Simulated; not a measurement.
Problem. Method: Dirac Kohn-Sham, PBE, spin-unpolarised, spherical densities, finite nucleus; open shells fill j = l - 1/2 first; Fermi nuclear charge, rms radius of each element as measured or else 0.836 A^(1/3) + 0.57 fm; computed with a radial shooting solver on a logarithmic mesh with Libxc functionals. Each species is in its NIST ground configuration. Rank Ru2+, Os2+, Hs2+, Fe2+ by Delta-SCF ionisation energy (eV), largest first.

Solution. Fe2+ 34.119, Ru2+ 30.386, Os2+ 28.125, Hs2+ 26.973.

Time and hardware: 8 timed runs behind this took 0.07 to 0.19 s of wall time each (median 0.12 s), on one thread (processor not recorded).
